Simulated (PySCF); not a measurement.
Atom-mapped SMILES (the numbers label the heavy atoms): `[CH3:1][C:2]#[N+:3][GaH2-:4][CH2:5][NH2:6]` (H(Xn): hydrogen on atom n).

Geometry: PBE0-D3(BJ)/def2-SVP; GIAO shifts from PySCF 2.14.0 with density-fitted response routines, gas phase, non-relativistic, averaged over equivalent atoms.

At PBE0/pcSseg-1 (171 basis functions, 27 s wall time on 1 thread of an Arm Neoverse V1, shared host):
| atoms | δ (ppm) |
| --- | --- |
| C2 | 132.1 |
| C5 | 35.1 |
| C1 | 4.2 |
| N3 | 253.4 |
| N6 | 32.0 |
| Ga4 | 271.5 |
| H(Ga4) | 4.46 |
| H(C1) | 2.55 |
| H(C5) | 2.25 |
| H(N6) | 0.46 |

Shifts are taken against calculated references (same method and geometry level): TMS for 13C (184.41 ppm), 1H (31.27 ppm); 15N (265.67 ppm) against NH3; GaH4- for 71Ga (1710.18 ppm).

Task: Predict the values at wB97X-D/pcSseg-2 on the same geometry.

Result: 
| atoms | δ at wB97X-D/pcSseg-2 | change |
| --- | --- | --- |
| C2 | 135.5 | +3.4 |
| C5 | 35.0 | -0.1 |
| C1 | 4.3 | +0.1 |
| N3 | 252.4 | -1.0 |
| N6 | 27.6 | -4.4 |
| Ga4 | 274.1 | +2.6 |
| H(Ga4) | 4.45 | -0.01 |
| H(C1) | 2.45 | -0.10 |
| H(C5) | 2.15 | -0.10 |
| H(N6) | 0.63 | +0.17 |

Scale: 13C (σ = 184.42 ppm) and 1H (σ = 31.36 ppm) against TMS; NH3 for 15N (σ = 260.06 ppm); GaH4- for 71Ga (σ = 1711.93 ppm) (reference shieldings calculated alike).

The largest change is at N6 (amine nitrogen). Cost: 369 basis functions, 97 s wall time on 1 thread of an Arm Neoverse V1, shared host. The order of the carbon signals is the same at both levels.

Relativistic effects, spin–orbit coupling among them, are left out; they matter for Ga and for the light atoms bonded to it. Experimental scales use liquid or dissolved standards, which lie at an offset from isolated NH3 (liquid NH3: subtract about 20 ppm). Unscaled 15N shifts of sp2 nitrogen come out 20 to 40 ppm too high even then.
